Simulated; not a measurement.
`CCOB(F)Cl` → `F[B]Cl`• + `CC[O]`•  (homolysis of the B–O bond)

Isolated molecules relaxed with PBE0-D4/def2-TZVP; ΔE leaves out vibrations. CCSD(T)/CBS is the MP2 limit (def2-TZVPP, def2-QZVPP) plus CCSD(T) − MP2 in def2-TZVPP, frozen cores. This one scheme is used for every species. Functionals use def2-TZVPP. B3LYP here is the variant with VWN-RPA as its local correlation; programs differ in this. HSE06 is defined as in plane-wave codes. Open shells (•) are unrestricted, without spin–orbit coupling. Each species was taken in one conformer, which may not be the lowest.

```json
{"level": "LDA (SPW92)", "ΔE (kJ/mol)": "644.4", "difference from CCSD(T)/CBS": "37.3"}
{"level": "r2SCAN-D4", "ΔE (kJ/mol)": "561.7", "difference from CCSD(T)/CBS": "-45.4"}
{"level": "r2SCANh-D4", "ΔE (kJ/mol)": "562.7", "difference from CCSD(T)/CBS": "-44.4"}
{"level": "r2SCAN0-D4", "ΔE (kJ/mol)": "563.4", "difference from CCSD(T)/CBS": "-43.7"}
{"level": "BHLYP-D4", "ΔE (kJ/mol)": "572.0", "difference from CCSD(T)/CBS": "-35.1"}
{"level": "CAM-B3LYP-D4", "ΔE (kJ/mol)": "585.9", "difference from CCSD(T)/CBS": "-21.2"}
{"level": "PBE", "ΔE (kJ/mol)": "558.9", "difference from CCSD(T)/CBS": "-48.2"}
{"level": "PBE0", "ΔE (kJ/mol)": "566.5", "difference from CCSD(T)/CBS": "-40.6"}
{"level": "B3LYP", "ΔE (kJ/mol)": "558.0", "difference from CCSD(T)/CBS": "-49.1"}
{"level": "HSE06", "ΔE (kJ/mol)": "566.9", "difference from CCSD(T)/CBS": "-40.2"}
{"level": "LC-ωPBE", "ΔE (kJ/mol)": "576.4", "difference from CCSD(T)/CBS": "-30.7"}
{"level": "HF/def2-TZVPP", "ΔE (kJ/mol)": "458.4", "difference from CCSD(T)/CBS": "-148.7"}
{"level": "HF/def2-QZVPP", "ΔE (kJ/mol)": "458.0", "difference from CCSD(T)/CBS": "-149.1"}
{"level": "SCS-MP2/def2-QZVPP", "ΔE (kJ/mol)": "626.6", "difference from CCSD(T)/CBS": "19.5"}
{"level": "MP2/CBS(def2)", "ΔE (kJ/mol)": "643.8", "difference from CCSD(T)/CBS": "36.7"}
{"level": "CCSD/CBS(def2)", "ΔE (kJ/mol)": "597.6", "difference from CCSD(T)/CBS": "-9.5"}
{"level": "CCSD(T)/CBS", "ΔE (kJ/mol)": "607.1", "difference from CCSD(T)/CBS": "0"}
```

Largest T1 diagnostic among the species: 0.018.

From PBE to PBE0 (25 % exact exchange), in def2-TZVPP and without D4, ΔE moves by +7.6 kJ/mol. At CCSD(T), def2-SVP lies −8.7 kJ/mol from the extrapolated value and def2-TZVPP −11.9 kJ/mol.

CCSD(T)/CBS has its own doubt, a few kJ/mol and more with outer-core shells, so smaller differences from it don't rank the levels.

Wall-clock times of runs on species here (3 to 11 atoms): LC-wPBE/def2-TZVPP single point, 0.8 s on 4 threads; CAM-B3LYP-D4/def2-TZVPP single point (3 runs), 0.8 to 12 s each on 2 to 4 threads; r2SCAN-D4/def2-TZVPP single point (3 runs), 1.6 to 13 s each on 2 to 4 threads; CCSD(T)/def2-SVP single point (3 runs), 0.45 to 7 s each on 2 to 4 threads; MP2/def2-QZVPP single point (2 runs), 23 to 39 s each on 2 to 4 threads; PBE0-D4/def2-TZVP vibrational analysis (3 runs), 6 s to 2.6 min each on 2 to 4 threads. They ran on AMD EPYC 7B13 or Arm Neoverse V2 (where recorded). Some hosts were shared, so the times are rough. The program was a development build.
